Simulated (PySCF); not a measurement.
## Unknowns

Computed data (PySCF): shieldings: GIAO PBE0/pcSseg-1, GFN2-xTB structure. One computed conformer, one averaged value for each set of equivalent atoms, isolated molecule, non-relativistic.

Shifts are taken against calculated references (same method and geometry level): TMS for 1H (31.72 ppm), 13C (186.93 ppm). Splittings of carbon signals by F and P are missing where no couplings were computed. Where no couplings were computed, multiplicities follow the n + 1 count of equivalent neighbours, and m marks all less simple cases (inequivalent or close neighbours, rings, F or P nearby). Shifts are as computed. Against solution values, carbons near 30 ppm lie about +3 ppm off and those near 130 ppm about +5 ppm. Of 1211 compounds with measured shifts, 218 miss one by over three times the rms of a fit or turn the order of signals round; such compounds aren't used in these exercises.

**Question.** C₃H₁₂O₂Si₃. 1H NMR (500 MHz, computed): δ 6.41 (d, 1H), 5.46 (m, 1H), 5.19 (s, 3H), 4.98 (t, 2H), 4.98 (s, 3H), 1.60 (m, 2H). 13C{1H} NMR (computed): δ 147.0, 114.7, 19.6. Identify the compound.

**Answer.** `O([SiH3])/C=C/C[SiH2]O[SiH3]`. Rings plus π bonds: 1 (no ring in the answer). 3 carbon signals for 3 carbons: no two carbons are equivalent. Carbon types of the structure: 2 × CH, 1 × CH2, leaving 8 H on heteroatoms. δC 147.0: alkene carbon bearing oxygen; an sp2 carbon further deshielded by the attached heteroatom. δC 114.7: β carbon of an enol-ether or enamine type C=C; the O or N lone pair pushes π density onto this β carbon and shields it. δH 6.41: hydrogen on an alkene carbon bearing oxygen; olefinic region. δH 5.46: hydrogen on a β carbon of an enol-ether or enamine type C=C; a vinylic proton, deshielded by the sp2 carbon and the C=C anisotropy.

The shifts were computed for this structure.

**Question.** C₈H₁₀F₂Si. 1H NMR (300 MHz, computed): δ 7.27 (m, 1H), 6.68 (m, 1H), 6.62 (m, 1H), 6.43 (m, 1H), 6.25 (br s, 1H), 5.98 (br s, 1H), 5.02 (m, 1H), 1.90 (s, 3H). 13C{1H} NMR (computed): δ 162.4 (C), 153.5 (CH), 149.8 (C), 140.3 (CH), 138.6 (CH2), 136.1 (CH), 119.1 (CH), 24.9 (CH3). What is it?

**Answer.** SMILES C=C(C)[Si@@H]1C=CC(C(F)F)=C1. The formula gives 4 degrees of unsaturation (1 ring in the answer). 8 carbon signals for 8 carbons: no two carbons are equivalent. Carbon types of the structure: 2 × C, 4 × CH, 1 × CH2, 1 × CH3, leaving 1 H on heteroatoms. δC 162.4, 149.8: fully substituted alkene carbon; the olefinic region. δC 153.5, 140.3, 136.1: alkene CH; the olefinic region. δC 138.6: terminal =CH2 carbon; as expected for a trigonal carbon in a double bond. δC 119.1: allylic sp3 CH bonded to 2 F; 2 electronegative neighbours deshield it.

The data come from this structure; uniqueness wasn't tested.

**Question.** C₃H₁₂O₂Si₃. 1H NMR (600 MHz, computed): δ 5.70 (q, 2H), 5.02 (s, 2H), 3.45 (t, 3H), 2.65 (q, 2H), 1.13 (t, 3H). 13C{1H} NMR (computed): δ 252.4 (C), 45.7 (CH2), 7.5 (CH3). Identify the compound.

**Answer.** `CCC(=O)[SiH2]O[SiH2][SiH3]`. The formula gives 1 degree of unsaturation (no ring in the answer). 3 carbon signals for 3 carbons: no two carbons are equivalent. Carbon types of the structure: 1 × C, 1 × CH2, 1 × CH3, leaving 7 H on heteroatoms. δC 252.4: carbonyl carbon. δC 45.7: sp3 CH2 α to a carbonyl; the adjacent C=O deshields it moderately. δC 7.5: methyl carbon; saturated and bonded to C and H only. δH 2.65: hydrogen on an sp3 CH2 α to a carbonyl; α to C=O.

The shifts were computed for this structure.

**Question.** C₆H₁₁N₃Si. 1H NMR (500 MHz, computed): δ 8.22 (s, 1H), 7.00 (m, 1H), 6.30 (m, 1H), 5.74 (m, 1H), 5.52 (sept, 1H), 0.62 (d, 6H). 13C{1H} NMR (computed): δ 148.3 (C), 135.2 (CH), 129.5 (CH), 122.6 (CH2), -1.5 (CH3). Identify the compound.

**Answer.** `C=Cc1cnnn1[SiH](C)C`. The formula gives 4 degrees of unsaturation (1 ring in the answer). 5 carbon signals for 6 carbons: some carbons are equivalent by symmetry or fast rotation. Carbon types of the structure: 1 × C, 2 × CH, 1 × CH2, 2 × CH3, leaving 1 H on heteroatoms. δC 148.3: substituted aromatic carbon next to a ring nitrogen. δC 135.2: aromatic CH next to a ring nitrogen. δC 129.5: alkene CH; the olefinic region. δC 122.6: terminal =CH2 carbon; as expected for a trigonal carbon in a double bond.

The shifts were computed for this structure.

Run times: 4 timed runs behind this (PBE0/pcSseg-1 NMR shielding; inputs of 20 to 21 atoms) took 49 s to 2.3 min of wall time each, on one thread of Arm Neoverse V1 or Intel Xeon at 2.5 GHz (where recorded). Some hosts were shared with other jobs, which can slow a run.
